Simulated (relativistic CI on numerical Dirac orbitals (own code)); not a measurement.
**Energy levels of Fm XIX**

Method of calculation: Dirac-Coulomb-Breit CI, KLI orbitals optimised for each configuration, model QED, unscaled Slater integrals (own radial code, finite nucleus).

CI space (outside the closed core [Xe] 4f14): 5d10.5f2.6s2, 5d10.5f.6s2.6p, 5d10.5f4, 5d10.5f3.6s, 5d10.5f2.6s.6p, 5d10.5f.6s.6p2, 5d10.5f3.6p, 5d10.5f2.6s.6d, 5d10.5f.6s2.5g, 5d10.6s2.6p.6d, 5d10.5f.6s2.6d, 5d9.5f3.6s2, 5d10.6s2.6p2, 5d10.6s.6p3, 5d10.6s.6p2.6d, 5d10.5f2.6p2, 5d10.5f.6p3, 5d10.5f.5g.6p2, 5d10.5f.6p2.6d, 5d10.6s2.6d2, 5d10.6s.6p.6d2, 5d10.6s.6d3. Double excitations out of closed p, d and f shells are left out; levels of such configurations are missing from the list, as are those of other unlisted configurations, and high levels can miss mixing partners. Some configurations lack a partner that the ground configuration has and come out too high, among them 5d9.5f3.6s2.

The lowest level is 5d10.5f2.6s2 3H_4, with 83 % of that term; Hund's rules for 5d10.5f2.6s2 give 3H with J = 4, in agreement.

| No. | Configuration | Term | J | E (cm⁻¹) | % | Landé g |
| --- | --- | --- | --- | --- | --- | --- |
| 1 | 5d10.5f2.6s2 | 3H | 4 | 0.0 | 83 | 0.834 |
| 2 | 5d10.5f2.6s2 | 3F | 2 | 10468.2 | 77 | 0.741 |
| 3 | 5d10.5f2.6s2 | 3H | 5 | 22626.1 | 99 | 1.032 |
| 4 | 5d10.5f2.6s2 | 1G | 4 | 28241.6 | 45 | 1.068 |
| 5 | 5d10.5f2.6s2 | 3F | 3 | 29388.2 | 98 | 1.081 |
| 6 | 5d10.5f2.6s2 | 3H | 6 | 39584.0 | 82 | 1.137 |
| 7 | 5d10.5f2.6s2 | 3P | 0 | 42586.9 | 83 |  |
| 8 | 5d10.5f2.6s2 | 1D | 2 | 47823.2 | 42 | 1.122 |
| 9 | 5d10.5f2.6s2 | 3F | 4 | 54555.4 | 59 | 1.144 |
| 10 | 5d10.5f2.6s2 | 3P | 1 | 56684.7 | 99 | 1.500 |
| 11 | 5d10.5f.6s2.6p | 3G | 3 | 56979.4 | 71 | 0.830 |
| 12 | 5d10.5f2.6s2 | 1I | 6 | 62239.0 | 82 | 1.027 |
| 13 | 5d10.5f.6s2.6p | 3F | 2 | 67167.8 | 37 | 0.998 |
| 14 | 5d10.5f2.6s2 | 3P | 2 | 77772.8 | 40 | 1.168 |
| 15 | 5d10.5f.6s2.6p | 3D | 3 | 86927.3 | 50 | 1.188 |
| 16 | 5d10.5f.6s2.6p | 3G | 4 | 92313.4 | 42 | 1.087 |
| 17 | 5d10.5f2.6s2 | 1S | 0 | 109171.2 | 63 |  |
| 18 | 5d10.6s2.6p2 | 3P | 0 | 138677.4 | 56 |  |
| 19 | 5f3(4I°).6s | 5I° | 4 | 171956.9 | 81 | 0.638 |
| 20 | 5f3(4I°).6s | 5I° | 5 | 180332.2 | 71 | 0.923 |
| 21 | 5f3(4F°).6s | 5F° | 1 | 193281.2 | 61 | 0.246 |
| 22 | 5f3(4I°).6s | 5I° | 6 | 194296.7 | 88 | 1.071 |
| 23 | 5f3(4F°).6s | 5F° | 2 | 196344.4 | 39 | 1.206 |
| 24 | 5f3(4I°).6s | 5I° | 5 | 203142.4 | 24 | 1.007 |
| 25 | 5f3(4G°).6s | 5G° | 2 | 204156.2 | 66 | 0.534 |
| 26 | 5f3(4I°).6s | 5I° | 7 | 206256.0 | 86 | 1.158 |
| 27 | 5f3(4F°).6s | 5F° | 3 | 207995.5 | 64 | 1.186 |
| 28 | 5f3(4S°).6s | 5S° | 2 | 208150.5 | 42 | 1.448 |
| 29 | 5f3(2G°).6s | 3G° | 4 | 208700.6 | 30 | 1.000 |
| 30 | 5f3(4G°).6s | 5G° | 3 | 210928.5 | 60 | 0.964 |

Energies count from the lowest computed level; ° marks odd parity. Percentages are summed over parent terms; the parents shown are those of the largest component, closed shells are left out there.

The mean weight of the leading LS term, summed over parents, in these 30 levels is 64 %, and that of the leading jj configuration (from the same eigenvectors) 80 %, so jj coupling describes them better and the LS labels are nominal.

At this charge transitions that keep the count of f electrons are usually good to a few per cent. Terms inside the open d or f shell come out 10 to 20 % too wide with unscaled integrals. Levels that differ in their count of f electrons can be misplaced by several ten thousand cm⁻¹, since the correlation energy of f electrons is missing or only estimated; rates across such gaps can be off by orders of magnitude.

Landé's interval rule says that E(J) − E(J−1) = AJ with one A. For the ground term the intervals give A = 4525.2, 2826.3 cm⁻¹ for J = 5, 6; the multiplet is regular.

LS names give the leading component of a level, which can be under half, so a name can repeat, a term be missing and a line seem to break the LS rules.

The run behind this took 5.2 s of wall time on one thread of Arm Neoverse N1. The host was shared with other jobs.
